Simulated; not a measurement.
Reactions of C₃H₉Ga, SMILES `C[CH](C)[GaH2]`.

Isolated molecules relaxed with PBE0-D4/def2-TZVP; ΔE leaves out vibrations. CCSD(T)/CBS is the MP2 limit (def2-TZVPP, def2-QZVPP) plus CCSD(T) − MP2 in def2-TZVPP, frozen cores. This one scheme is used for every species. DFT in def2-TZVPP. def2 core potentials past Kr. For As, Ga, Ge, Se, Zr outer-core shells are correlated without core-valence functions, which leaves a few kJ/mol of doubt a bond. Scalar relativity is left out up to krypton. One conformer a species, not always the lowest. Close contacts that the SMILES don't draw, and that count in the energies: O···Ga 2.40 Å in `C[CH]([GaH2])O[SiH2][GeH3]`.

```
                                                                             reaction  r2SCAN-D4 (kJ/mol)  CCSD/CBS(def2) (kJ/mol)  ωB97M-V (kJ/mol)  CCSD(T)/CBS(def2) (kJ/mol)
                                    `C[CH](C)[GaH2]` + `C=C` → `C=[CH][GaH2]` + `CCC`                 -30                      -27               -28                         -26
          `C[CH](C)[GaH2]` + `[NH2][Al]([F])[F]` → `CC(C)[NH][Al]([F])[F]` + `[GaH3]`                  36                       45                35                          45
`C[CH](C)[GaH2]` + `[NH2][Zr]([F])([F])[F]` → `CC(C)[NH][Zr]([F])([F])[F]` + `[GaH3]`                  23                       30                23                          28
              `C[CH](C)[GaH2]` + `O[SiH2][GeH3]` → `C[CH]([GaH2])O[SiH2][GeH3]` + CH₄                  24                       35                28                          32
                     `C[CH](C)[GaH2]` + `[SiH3][SiH3]` → `[SiH3][SiH2][GaH2]` + `CCC`                 -60                      -51               -53                         -50
                             `C[CH](C)[GaH2]` + `O[SiH3]` → `[SiH3][O][GaH2]` + `CCC`                -119                     -114              -115                        -112
                                 `C[CH](C)[GaH2]` + `[AsH3]` → `[GaH2][AsH2]` + `CCC`                 -97                      -91               -92                         -90
             `C[CH](C)[GaH2]` + `F[SiH2]N[SiH3]` → `F[SiH2][N]([SiH3])[GaH2]` + `CCC`                 -95                      -92               -91                         -93
                                      `C[CH](C)[GaH2]` + H₂Se → `[GaH2][SeH]` + `CCC`                -153                     -147              -147                        -145
```

Largest T1 diagnostic: 0.017, for `[NH2][Zr]([F])([F])[F]`.

Wall-clock times of runs on species here (3 to 17 atoms): PBE0-D4/def2-TZVPP single point (22 runs), 0.25 to 13 s each on 2 to 4 threads, plus one NVIDIA H100 GPU for 4 of the runs; wB97M-V/def2-TZVPP single point (22 runs), 0.9 to 21 s each on 2 to 4 threads, plus one NVIDIA H100 GPU for 4 of the runs; MP2/def2-QZVPP single point (16 runs), 4.3 to 38 s each on 2 to 4 threads, plus one NVIDIA H100 GPU for 4 of the runs; PBE0-D4/def2-TZVP vibrational analysis (18 runs), 1.7 s to 3.3 min each on 2 to 4 threads, plus one NVIDIA H100 GPU for one of the runs. They ran on various AMD EPYC and Arm Neoverse processors (where recorded). Some hosts and some GPUs were shared, and the program was a development build.
